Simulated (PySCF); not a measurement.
Ga(H)2(Cl)(MeCN) (C₂H₅ClGaN), SMILES CC#N.[Cl][GaH2] (of its parts, which are bonded in the computed structure), neutral, multiplicity 1.

Coordinates come from a PBE-D3(BJ)/def2-SVP optimisation. The structure was generated by enumeration; whether it is a known compound was not checked.

Computed with PBE/def2-TZVP (PySCF).

Symmetry labels are those of the subgroup Cs that the program uses (full group Cs).

Q: List the valence orbital energies around the gap with their symmetry. (The exact figures need the calculation; the answer reports its results.)

A: 
| orbital | symmetry | energy (eV) |
|---|---|---|
| HOMO−7 | A' | -12.32 |
| HOMO−6 | A" | -9.68 |
| HOMO−5 | A' | -9.68 |
| HOMO−4 | A' | -9.33 |
| HOMO−3 | A' | -7.28 |
| HOMO−2 | A" | -7.18 |
| HOMO−1 | A' | -6.46 |
| HOMO | A" | -6.00 |
| LUMO | A' | -2.00 |
| LUMO+1 | A" | -1.91 |
| LUMO+2 | A' | -0.69 |
| LUMO+3 | A' | 0.10 |
